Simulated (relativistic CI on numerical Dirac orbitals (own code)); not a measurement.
**The 69-electron sequence from Tm I to Ra XX**

Method of calculation: Dirac-Coulomb-Breit CI, KLI orbitals optimised for each configuration, model QED (radiative potential, 1s self-energy scaled to tabulated hydrogen-like ionisation energies), unscaled Slater integrals (own radial code, finite nucleus).

CI space (outside the closed core [Kr] 4d10): 4f¹⁴5s²5p⁶5d, 4f¹⁴5s²5p⁶6s, 4f¹⁴5s²5p⁶5f, 4f¹⁴5s²5p⁵5d², 4f¹⁴5s²5p⁶6p, 4f¹³5s²5p⁶6s², 4f¹⁴5s5p⁶5d². Double excitations out of closed p, d and f shells are left out; levels of such configurations are missing from the list, as are those of other unlisted configurations, and high levels can miss mixing partners.

Energies above each ion's lowest level, in eV. Levels are followed by their leading LS label, which can pass from one level to another where the coupling changes. † marks energies above the tabulated ionisation limit.

| Ion | 4f¹⁴5s²5p⁶5d ²D5/2 | 4f¹⁴5s²5p⁶5d ²D3/2 | 4f¹⁴5s²5p⁵5d² ⁴D°1/2 | 4f¹⁴5s²5p⁵5d² ⁴D°3/2 | 4f¹⁴5s²5p⁵5d² ⁴D°7/2 | 4f¹⁴5s²5p⁵5d² ⁴D°5/2 | 4f¹⁴5s²5p⁶6s ²S1/2 |
| --- | --- | --- | --- | --- | --- | --- | --- |
| Tm I | 12.754† | 12.929† | 33.042† | 33.043† | 33.196† | 33.024† | 9.6758† |
| Yb II | 3.6384 | 3.5879 | 26.953† | 27.009† | 27.378† | 27.078† | 0.678 |
| Lu III | 1.0037 | 0.74292 | 27.479† | 27.585† | 28.167† | 27.749† | 0 |
| Hf IV | 0.48749 | 0 | 30.157 | 30.308 | 31.111 | 30.577 | 2.2989 |
| Ta V | 0.73186 | 0 | 33.564 | 33.756 | 34.789 | 34.14 | 5.9069 |
| W VI | 0.99608 | 0 | 36.949 | 37.178 | 38.451 | 37.687 | 9.969 |
| Re VII | 1.2822 | 0 | 40.313 | 40.574 | 42.094 | 41.216 | 14.43 |
| Os VIII | 1.5919 | 0 | 43.66 | 43.947 | 46.493 | 44.728 | 19.256 |
| Ir IX | 1.9268 | 0 | 46.991 | 47.298 | 50.428 | 48.214 | 24.425 |
| Pt X | 2.2885 | 0 | 50.31 | 50.632 | 53.412 | 51.681 | 29.919 |
| Au XI | 2.6783 | 0 | 53.619 | 53.949 | 57.131 | 55.12 | 35.727 |
| Hg XII | 3.0977 | 0 | 56.893 | 57.252 | 60.846 | 74.297 | 41.836 |
| Tl XIII | 3.5481 | 0 | 60.21 | 60.543 | 64.581 | 63.517 | 48.235 |
| Pb XIV | 4.031 | 0 | 63.499 | 63.824 | 68.343 | 67.167 | 54.918 |
| Bi XV | 4.5478 | 0 | 66.784 | 67.096 | 72.133 | 70.85 | 61.874 |
| At XVII | 5.6891 | 0 | 73.35 | 73.619 | 79.811 | 78.324 | 76.576 |
| Rn XVIII | ? | ? | ? | ? | ? | ? | ? |
| Fr XIX | 6.9842 | 0 | 79.916 | 80.125 | 87.633 | 85.954 | 92.287 |
| Ra XX | 7.6934 | 0 | 83.201 | 83.374 | 91.604 | 89.833 | 100.5 |

Q: Fill in the row of Rn XVIII.

A: 4f¹⁴5s²5p⁶5d ²D5/2 6.3166, 4f¹⁴5s²5p⁶5d ²D3/2 0, 4f¹⁴5s²5p⁵5d² ⁴D°1/2 76.632, 4f¹⁴5s²5p⁵5d² ⁴D°3/2 76.874, 4f¹⁴5s²5p⁵5d² ⁴D°7/2 83.702, 4f¹⁴5s²5p⁵5d² ⁴D°5/2 82.118, 4f¹⁴5s²5p⁶6s ²S1/2 84.312 (eV).

In the calculation the lowest level changes from 4f¹³5s²5p⁶6s² ²F°7/2 to 4f¹⁴5s²5p⁶6s ²S1/2 at Lu III; from 4f¹⁴5s²5p⁶6s ²S1/2 to 4f¹⁴5s²5p⁶5d ²D3/2 at Hf IV.

Between Z = 85 and 88 the energy of 4f¹⁴5s²5p⁶5d ²D5/2 follows a local power law Z^8.7. For orientation: electrostatic splittings inside a shell grow about linearly with the screened charge, excitations that change n as its square, and fine structure as its fourth power; written in Z itself the exponents are larger, since the screened charge grows faster in proportion.

For Yb II NIST ASD gives another ground level, 4f14 6s 2S1/2.

The members near neutrality are the least accurate: they can be off by several eV, miss lower levels of configurations outside the list, or start from a wrong lowest level.

Run times: 19 timed runs behind this needed 0.58 to 1.6 s of wall time each (median 0.66 s), on one thread of Intel Xeon Platinum 8375C (Ice Lake). The hosts were shared, so the times are rough.
